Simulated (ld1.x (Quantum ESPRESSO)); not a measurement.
**Sr (Z = 38) ultrasoft: all-electron and pseudo phase curves**

ld1.x (Quantum ESPRESSO) 7.5 input, shortened:

```
&input
   title='Sr', zed=38., rel=1, dft='PBE', iswitch=3,
   config='[Kr] 4d0 5s1.5 5p0'
 /
 &inputp
   pseudotype=3, tm=.true., lloc=-1, rcloc=2.15,
   nlcc=.true.
 /
6
4S  1  0   2.00   0.00  1.75  2.05  0.0
5S  2  0   1.50   0.00  1.75  2.05  0.0
4P  2  1   6.00   0.00  2.05  2.30  0.0
5P  3  1   0.00   0.00  2.05  2.30  0.0
4D  3  2   0.00   0.00  3.10  3.40  0.0
4D  3  2   0.00   2.20  3.10  3.40  0.0
 &test
   configts(1)='4s2 4p6 4d0 5s1.5 5p0'
 /
```

The phase is arctan(r·u′/u) with u = r·R(r), unwrapped; energies in Ry, scanned from -5 to 5 Ry. A pole is an energy at which the radial function vanishes at the test radius. The pseudo phase is shifted by a multiple of π to meet the all-electron one at the reference energy, and phase errors are pseudo minus all-electron; the curves can meet again beyond the range given. Levels narrower than the energy grid can be missing from the lists of poles. n/a: not evaluated, since a narrow level or a reset projector energy made the automatic matching unsafe.

```tsv
channel	radius (bohr)	reference energy (Ry)	poles, all-electron	poles, pseudo	unbroken range about the reference energy with phases within 0.05 rad	phase error 1 Ry above the reference energy (rad)
s	3.69	-0.43	0.71	-3.30, 1.25	n/a	n/a
p	3.69	-0.24	-1.87, 1.45	-1.95, -1.57, 1.97	not even at the reference energy	+0.143
d	3.69	-0.29	0.03, 2.91	0.02	not even at the reference energy	+0.174
```

A Bessel basis up to 400 Ry misses an occupied level by 0.83 Ry, so cutoffs and ghosts were not judged. Its overlap operator is not positive definite in a basis up to 400 Ry (lowest eigenvalue p -0.10), so the file is unfit for use: the generalised eigenproblem breaks down once the basis is large enough, and its test numbers describe a broken file. The potential misses its own reference levels by up to 1.2 eV, so it is not fit for use.

Phases in the d channel:

```csv
E (Ry),all-electron,pseudo
-5.00,1.446,1.447
-4.74,1.443,1.443
-4.48,1.439,1.440
-4.22,1.435,1.435
-3.96,1.430,1.431
-3.70,1.425,1.426
-3.44,1.419,1.420
-3.18,1.412,1.414
-2.92,1.405,1.406
-2.66,1.395,1.398
-2.40,1.385,1.388
-2.14,1.372,1.376
-1.88,1.356,1.361
-1.62,1.335,1.341
-1.36,1.306,1.312
-1.10,1.262,1.268
-0.84,1.181,1.182
-0.58,0.962,0.907
-0.32,-0.447,-0.870
-0.06,-1.481,-1.514
0.20,-1.682,-1.653
0.46,-1.808,-1.727
0.72,-1.965,-1.788
0.98,-2.296,-1.853
1.24,-3.249,-1.937
1.50,-4.126,-2.064
1.76,-4.416,-2.288
2.02,-4.541,-2.738
2.28,-4.613,-3.450
2.54,-4.661,-3.980
2.80,-4.699,-4.243
3.06,-4.731,-4.383
3.32,-4.761,-4.467
3.58,-4.792,-4.524
3.84,-4.829,-4.564
4.10,-4.877,-4.594
4.36,-4.951,-4.619
4.62,-5.091,-4.638
4.88,-5.483,-4.655
```

The calculation behind this took 2 s on one thread (processor not recorded).
